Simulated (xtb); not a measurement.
Someone meant to run xtb with GFN2-xTB on H3O (SMILES [OH3+]), charge +1, singlet, geometry from GFN2-xTB, atoms displaced at random by about 0.06 Å a coordinate.

Input for xtb:
```
$ xtb mol.xyz --gfn 2 --chrg 1 --uhf 0 --opt --iterations 3 --json

# file mol.xyz
4

O     -0.01183057     0.02985624     0.13547924
H     -0.62830215    -0.67839868    -0.18365478
H     -0.22603414     0.80305716    -0.21958009
H      0.97781381    -0.11718456    -0.24037132
```

What the program printed (banner, timings and long lists left out):

```
          :  restarted?                      false          :
          :  GBSA solvation                  false          :
          :  PC potential                    false          :
          :  electronic temp.          300.0000000     K    :
          :  accuracy                    1.0000000          :
          :  -> integral cutoff          0.2500000E+02      :
          :  -> integral neglect         0.1000000E-07      :
          :  -> SCF convergence          0.1000000E-05 Eh   :
          :  -> wf. convergence          0.1000000E-03 e    :
          :  Broyden damping             0.4000000          :
          :  net charge                          1          :
          :  unpaired electrons                  0          :
          ...................................................

 iter      E             dE          RMSdq      gap      omega  full diag
   1     -5.1279100 -0.512791E+01  0.369E+00   13.52       0.0  T
   2     -5.1280101 -0.100108E-03  0.216E+00   13.52       1.0  T
   3     -5.1280409 -0.307317E-04  0.108E-01   13.48       1.0  T

   *** convergence criteria cannot be satisfied within 3 iterations ***

         #    Occupation            Energy/Eh            Energy/eV
      -------------------------------------------------------------
         1        2.0000           -1.0425655             -28.3697
         2        2.0000           -0.9244581             -25.1558
         3        2.0000           -0.9138087             -24.8660
         4        2.0000           -0.8549377             -23.2640 (HOMO)
         5                         -0.3594741              -9.7818 (LUMO)
         6                         -0.1572971              -4.2803
         7                          0.0845286               2.3001
ERROR STOP

Error termination. Backtrace:
      -------------------------------------------------------------
                  HL-Gap            0.4954636 Eh           13.4823 eV
             Fermi-level           -0.6072059 Eh          -16.5229 eV

########################################################################
[ERROR] Program stopped due to fatal error
-3- Single point calculation terminated
-2- xtb_calculator_singlepoint: Electronic structure method terminated
-1- scf: Self consistent charge iterator did not converge
########################################################################

abnormal termination of xtb
```

**Question.** Why isn't this the intended calculation, and what should change?

**Answer.** --iterations 3 is too few SCF cycles. The run doesn't converge: `-1- scf: Self consistent charge iterator did not converge`. Mend: leave the default.
```diff
-$ xtb mol.xyz --gfn 2 --chrg 1 --uhf 0 --opt --iterations 3 --json
+$ xtb mol.xyz --gfn 2 --chrg 1 --uhf 0 --opt --json
```
The mended run converges to -5.08819 Eh.
